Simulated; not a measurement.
Isoelectronic series with 79 electrons, all held in the configuration [Xe] 4f14 5d10 6s1, which need not be the ground one along the series. Calculated with a radial shooting solver on a logarithmic mesh with Libxc functionals: Dirac Kohn-Sham, PBE, spin-unpolarised, spherical densities, finite nucleus; Fermi nuclear charge, rms radius of each element as measured or else 0.836 A^(1/3) + 0.57 fm. Total energies (hartree) and mean radii <r> (bohr):

ion,E (hartree),6s1/2,5d5/2,5d3/2
Au,-19043.7959,2.868,1.657,1.571
Hg+,-19656.9671,2.513,1.497,1.436
Tl2+,-20282.5838,2.275,1.383,1.334
Pb3+,-20920.7031,2.097,1.294,1.252
Bi4+,-21571.4744,1.954,1.221,1.184
Po5+,-22234.9772,1.836,1.160,1.126
At6+,-22911.5402,1.736,1.106,1.075
Rn7+,-23600.7545,1.649,1.059,1.030
Fr8+,-24303.5524,1.572,1.017,0.9893
Ra9+,-25019.6986,1.504,0.9789,0.9527
Ac10+,-25749.6911,1.442,0.9444,0.9193
Th11+,-26492.8986,1.387,0.9129,0.8887
Pa12+,-27250.8353,1.336,0.8838,0.8605
U13+,-28021.9661,1.289,0.8569,0.8343
Np14+,-28808.7281,1.245,0.8319,0.8099
Pu15+,-29608.8376,1.205,0.8085,0.7871
Am16+,-30424.5461,1.168,0.7867,0.7657
Cm17+,-31256.0693,1.133,0.7662,0.7456
Bk18+,-32102.5133,1.100,0.7469,0.7266

Run times: 19 timed runs behind this took 0.18 to 0.28 s of wall time each (median 0.22 s), on one thread (processor not recorded).
